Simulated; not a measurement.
## Two structures, one formula

The two ends of one reaction step of CH5FOSSi, closed shell (PBE0-D4/def2-TZVP).

A:

| atom | x (Å) | y (Å) | z (Å) |
| --- | --- | --- | --- |
| H1 | 1.6667 | 1.0259 | -1.3143 |
| S2 | 1.6819 | -0.0910 | -0.5496 |
| C3 | 0.0134 | 0.0190 | -0.0207 |
| Si4 | -0.5823 | -1.3761 | 1.1654 |
| O5 | -0.7599 | 0.9006 | -0.3508 |
| H6 | -0.1884 | 2.0398 | -1.3465 |
| F7 | 0.3692 | 2.5652 | -1.9119 |
| H8 | -0.9940 | -0.7170 | 2.4262 |
| H9 | 0.5271 | -2.3321 | 1.3952 |
| H10 | -1.7339 | -2.0345 | 0.5071 |

B:

H1  (1.400, 1.625, -1.621)
S2  (1.679, -0.077, -0.539)
C3  (0.117, -0.025, -0.030)
Si4  (-0.590, -1.349, 1.147)
O5  (-0.761, 0.893, -0.360)
H6  (-0.362, 1.564, -0.965)
F7  (0.832, 2.344, -1.921)
H8  (-1.010, -0.663, 2.393)
H9  (0.463, -2.351, 1.411)
H10  (-1.768, -1.962, 0.485)
(Å)

Basis: def2-TZVPP; cores frozen in the correlated methods. B3LYP uses VWN-RPA correlation.

Problem. Which structure is lower at CCSD(T), and by how much? (To be estimated.)

Solution. The calculation gives: A, by 1.6 kJ/mol (electronic energy, against the other); a gap this small isn't resolved in one triple-zeta basis. By their contacts, A is a complex of CH₄OSSi ([O][C]([SiH3])[SH]) + HF and B is a complex of CH₄OSSi ([OH][C]([SiH3])[S]) + HF.

Problem. Do the other methods give the same order? (Judge from chemistry; the calculation decides.)

Solution. The calculation gives: Not all: SPW92, PBE-D4, PBE0-D4, r2SCAN0-D4, wB97M-V, PBE-QIDH, MP2 give the other order.

```json
{"method": "SPW92", "E(B) − E(A) (kJ/mol)": "-13.5"}
{"method": "PBE-D4", "E(B) − E(A) (kJ/mol)": "-0.1"}
{"method": "BLYP-D4", "E(B) − E(A) (kJ/mol)": "6.2"}
{"method": "r2SCAN-D4", "E(B) − E(A) (kJ/mol)": "0.3"}
{"method": "B97M-V", "E(B) − E(A) (kJ/mol)": "4.1"}
{"method": "PBE0-D4", "E(B) − E(A) (kJ/mol)": "-1.7"}
{"method": "B3LYP-D4", "E(B) − E(A) (kJ/mol)": "3.8"}
{"method": "r2SCAN0-D4", "E(B) − E(A) (kJ/mol)": "-1.8"}
{"method": "BHLYP-D4", "E(B) − E(A) (kJ/mol)": "3.4"}
{"method": "CAM-B3LYP-D4", "E(B) − E(A) (kJ/mol)": "2.6"}
{"method": "wB97X-V", "E(B) − E(A) (kJ/mol)": "4.0"}
{"method": "wB97M-V", "E(B) − E(A) (kJ/mol)": "-0.8"}
{"method": "B2PLYP", "E(B) − E(A) (kJ/mol)": "2.5"}
{"method": "PBE-QIDH", "E(B) − E(A) (kJ/mol)": "-2.4"}
{"method": "RPA on PBE", "E(B) − E(A) (kJ/mol)": "4.0"}
{"method": "HF", "E(B) − E(A) (kJ/mol)": "12.7"}
{"method": "MP2", "E(B) − E(A) (kJ/mol)": "-1.6"}
{"method": "CCSD", "E(B) − E(A) (kJ/mol)": "4.1"}
{"method": "CCSD(T)", "E(B) − E(A) (kJ/mol)": "1.6"}
```

The T1 diagnostic stays at or below 0.017.

Labels in which every atom is bracketed show which atoms are joined, not bond orders.

For scale, one of the runs: CCSD(T)/def2-TZVPP, 247 basis functions, launched by `dft run in.yaml --threads 4 --pin off --events-out ev --progress --plain --max-ram 9574MiB`. The run took 3 min on 4 CPU threads of an Arm Neoverse V1 (shared host), with 5 GiB of host memory at its peak.
